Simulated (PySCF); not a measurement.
SMILES [CH3][Ge]([CH3])([CH3])[NH][Si](O)(O)O (GFN2-xTB optimised geometry):

```
22

Si    -2.038     1.060     0.000
O     -2.733     0.347     1.288
O     -2.533     2.608     0.000
O     -2.531     0.211    -1.304
N     -0.319     1.060     0.000
Ge     0.736    -0.252    -0.718
C      0.690    -0.120    -2.706
C      0.001    -2.006    -0.143
C      2.570     0.071    -0.024
H     -2.629    -0.595     1.379
H     -3.257     2.825     0.579
H     -2.313     0.579    -2.156
H      0.133     1.810     0.492
H     -0.246    -0.508    -3.096
H      0.797     0.912    -3.026
H      1.501    -0.697    -3.140
H      0.041    -2.108     0.938
H      0.562    -2.825    -0.584
H     -1.034    -2.088    -0.461
H      3.257    -0.678    -0.403
H      2.586     0.028     1.061
H      2.932     1.048    -0.331
```

Calculation: CAM-B3LYP/def2-SVP (PySCF).

### Question
What are the frontier orbital energies and the dipole moment?

### Answer
HOMO-2 -9.90 eV, HOMO-1 -9.54 eV, HOMO -8.11 eV, LUMO 1.90 eV, LUMO+1 2.82 eV; dipole moment 1.15 D.

On the same geometry PBE/def2-SVP run with PySCF gives HOMO-2 -6.91 eV, HOMO-1 -6.81 eV, HOMO -5.31 eV, LUMO 0.19 eV, LUMO+1 1.06 eV; dipole moment 1.04 D.

Meta-Löwdin charges at CAM-B3LYP/def2-SVP: Si1 1.45, O2 -0.73, O3 -0.72, O4 -0.73, N5 -0.78, Ge6 0.88, C7 -0.52, C8 -0.52, C9 -0.51, H10 0.33, H11 0.33, H12 0.33, H13 0.22, H14 0.10, H15 0.11, H16 0.10, H17 0.10, H18 0.11, H19 0.11, H20 0.11, H21 0.11, H22 0.11.
